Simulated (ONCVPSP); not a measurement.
# Scattering properties, ONCV potential for astatine (At)

astatine, optimised norm-conserving Vanderbilt (ONCV), made with ONCVPSP 4.0.1 (PBE, scalar-relativistic). Core [Xe] 4f14 5d10, reference 6s2 6p4 (charge +1). Waves: 6s: rc 1.50 bohr, ncon 3, nbas 6, qcut 3.6 1/bohr, 3 projectors, debl 0.4 Ha; 6p: rc 2.15 bohr, ncon 4, nbas 8, qcut 3.4 1/bohr, 1 projector. Local part: polynomial inside 1.05 bohr (lpopt 4, dvloc0 3 Ha). Core correction: Teter function fitted to the true core (icmod 2), fcfact 0.55.

In the s channel the program set the typed energies aside and used -1.024, 0.250, 0.650 Ha.

The phase is arctan(r·R′/R) of the radial function R(r), unwrapped; energies in Ha, scanned from -3 to 5 Ha. A pole is an energy at which the radial function vanishes at the test radius. The pseudo phase is shifted by a multiple of π to meet the all-electron one at the reference energy, and phase errors are pseudo minus all-electron; the curves can meet again beyond the range given. Levels narrower than the energy grid can be missing from the lists of poles.

**Question.** For each channel, where are the poles, and over which energies does the pseudopotential scatter like the atom?

**Answer.**

| channel | radius (bohr) | reference energy (Ha) | poles, all-electron | poles, pseudo | unbroken range about the reference energy with phases within 0.05 rad | phase error 1 Ha above the reference energy (rad) |
| --- | --- | --- | --- | --- | --- | --- |
| s | 1.53 | -1.02 | 4.70 | 4.70 | the whole range | +0.000 |
| p | 2.19 | -0.53 | 1.27 | -2.34, 1.19 | -2.1 to 2.2 | -0.003 |

Note: ghosts flagged at negative energy: s at -190.3 eV, p at -64.1 eV; GHOST(+) flagged for s at 70.6 eV. A true bound ghost makes a file unfit for plane-wave use.

Phases in the p channel:

| E (Ha) | all-electron | pseudo |
| --- | --- | --- |
| -2.98 | 1.277 | 4.396 |
| -2.76 | 1.253 | 4.361 |
| -2.54 | 1.223 | 4.292 |
| -2.32 | 1.186 | 1.389 |
| -2.10 | 1.137 | 1.176 |
| -1.88 | 1.070 | 1.091 |
| -1.66 | 0.973 | 0.986 |
| -1.44 | 0.823 | 0.831 |
| -1.22 | 0.572 | 0.577 |
| -1.00 | 0.155 | 0.157 |
| -0.78 | -0.381 | -0.381 |
| -0.56 | -0.810 | -0.810 |
| -0.34 | -1.071 | -1.071 |
| -0.12 | -1.228 | -1.228 |
| 0.10 | -1.330 | -1.331 |
| 0.32 | -1.401 | -1.403 |
| 0.54 | -1.454 | -1.458 |
| 0.76 | -1.496 | -1.501 |
| 0.98 | -1.531 | -1.538 |
| 1.20 | -1.561 | -1.572 |
| 1.42 | -1.589 | -1.603 |
| 1.64 | -1.615 | -1.635 |
| 1.86 | -1.641 | -1.670 |
| 2.08 | -1.668 | -1.709 |
| 2.30 | -1.697 | -1.759 |
| 2.52 | -1.730 | -1.829 |
| 2.74 | -1.770 | -1.940 |
| 2.96 | -1.820 | -2.154 |
| 3.18 | -1.889 | -2.668 |
| 3.40 | -1.991 | -3.586 |
| 3.62 | -2.162 | -4.123 |
| 3.84 | -2.480 | -4.343 |
| 4.06 | -3.061 | -4.455 |
| 4.28 | -3.695 | -4.522 |
| 4.50 | -4.067 | -4.568 |
| 4.72 | -4.262 | -4.602 |
| 4.94 | -4.375 | -4.629 |

Cost: the ONCVPSP run behind this needed 2.7 s of wall time on one thread (processor not recorded).
